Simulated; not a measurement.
Kinetic energies: the exact non-interacting value of the Kohn-Sham orbitals and orbital-free approximations, as 100 (|E| - |E exact|)/|E exact|, negative where the magnitude is too small. Species: Mc [Rn] 5f14 6d10 7s2 7p3; Ga13+ [Ar]. Method: non-relativistic Kohn-Sham, PBE, spin-polarised, spherical densities, point nucleus; computed with a radial shooting solver on a logarithmic mesh with Libxc functionals. Every spin shell is full or empty, so the densities are truly spherical. Functionals are evaluated on that one density, not self-consistently.

functional            Mc    Ga13+
exact (hartree)  43582.6  1848.34
Thomas-Fermi       -4.10    -6.74
von Weizsacker    -68.68   -48.31
TF + vW/5          +2.16    +3.60
Perdew 92          -0.62    -0.99
Thakkar            -0.87    -0.65
Pearson            -0.74    -1.55
LKT               +13.89   +24.67
Ernzerhof          -0.45    -0.52

Cost: of two timed runs behind this, the shorter needed 0.18 s of wall time and the longer 0.55 s, on one thread of Arm Neoverse N1. The hosts were shared, so the times are rough.
